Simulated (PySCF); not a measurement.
Species: In(NMe2Et)Cl3, C4H11Cl3InN.
Z-matrix (Å and degrees, PBE0-D3(BJ)/def2-SVP geometry), rows numbered from 1:
```
In
N   1  2.2896
C   2  1.4702  1  105.73
C   2  1.4682  1  106.94  3   117.90
C   2  1.4825  1  111.27  3  -118.15
C   5  1.5132  2  115.42  1   -65.26
H   3  1.1035  2  110.42  1   176.58
H   3  1.0984  2  109.60  1    55.53
H   3  1.0990  2  109.10  1   -63.37
H   4  1.0976  2  110.08  1    58.35
H   4  1.1040  2  110.78  1   179.81
H   4  1.0989  2  108.73  1   -60.07
H   5  1.1006  2  105.97  1    56.40
H   5  1.1066  2  107.53  1   171.14
H   6  1.0992  5  108.58  2   173.36
H   6  1.1000  5  112.31  2    54.34
H   6  1.0994  5  112.65  2   -67.70
Cl  1  2.3614  2   98.21  3   -50.27
Cl  1  2.3517  2  105.46  3  -168.29
Cl  1  2.3543  2   97.50  3    71.54
```

Level of theory: TDDFT wB97X-D/def2-SVPD, vertical, gas phase, core orbitals frozen in the response, def2 core potentials past Kr (PySCF 2.14.0, density-fitted response routines). Spin–orbit coupling is left out.

Frontier orbitals with the atoms that hold most of them (Löwdin shares over 4%, at most four atoms; ? is withheld):

```tsv
orbital	ε (eV)	atoms
HOMO-3	-10.67	Cl18 44%, Cl20 32%, Cl19 12%, In1 5%
HOMO-2	-10.66	Cl18 43%, Cl20 26%, Cl19 19%, In1 6%
HOMO-1	-10.59	?
HOMO	-10.48	Cl19 52%, Cl18 16%, N2 12%
LUMO	?	?
LUMO+1	1.64	In1 35%, Cl20 6%, Cl18 6%, H11 5%
LUMO+2	2.14	In1 22%, Cl18 9%, Cl20 9%, Cl19 9%
```

(1) Give the leading atoms of the HOMO-1.

(2) Give the leading atoms of the LUMO.

(3) What is the LUMO energy, and the HOMO–LUMO gap?

## Answers

(1) Cl19 (bonded to In) 39%; Cl20 (bonded to In) 29%; Cl18 (bonded to In) 19%; N2 (bonded to 3 C and In) 6%. By element: chlorine 87%, nitrogen 6%.

(2) In1 (bonded to 3 Cl and N) 35%; Cl20 (bonded to In) 18%; Cl18 (bonded to In) 18%; Cl19 (bonded to In) 18%. By element: chlorine 54%, indium 35%.

(3) ε(LUMO) = -0.16 eV; the gap is 10.32 eV (0.3792 hartree).

The HOMO–LUMO gap is 10.32 eV. Where does the response calculation put the lowest singlet, and from which orbitals?

S1 is at 5.84 eV (f = 0.0025), 4.48 eV below the gap, made of HOMO-1→LUMO (49%), HOMO→LUMO (45%). Its leading pair isn't HOMO and LUMO; the energies of that pair differ by 10.43 eV. Without the coupling terms of the response equations the lowest excitation would equal the gap.

Next come S2 at 5.97 eV (f 0.015), HOMO-1→LUMO (27%), HOMO→LUMO (22%), HOMO-4→LUMO (20%); S3 at 6.00 eV (f 0.0038), HOMO-3→LUMO (47%), HOMO-4→LUMO (22%), HOMO-5→LUMO (22%); S4 at 6.08 eV (f 0.073), HOMO-2→LUMO (66%), HOMO-4→LUMO (21%); S5 at 6.09 eV (f 0.072), HOMO-5→LUMO (53%), HOMO-3→LUMO (18%), HOMO→LUMO (10%).

Löwdin shares depend on the basis, the more so with diffuse functions.

Time: 6.4 min wall (with the writing of density and orbital grids); peak memory 1.7 GiB. Hardware: Intel Xeon at 2.50 GHz, one thread, shared host with 64 logical CPUs at a one-minute load of 60.

One conformer stands for the species.
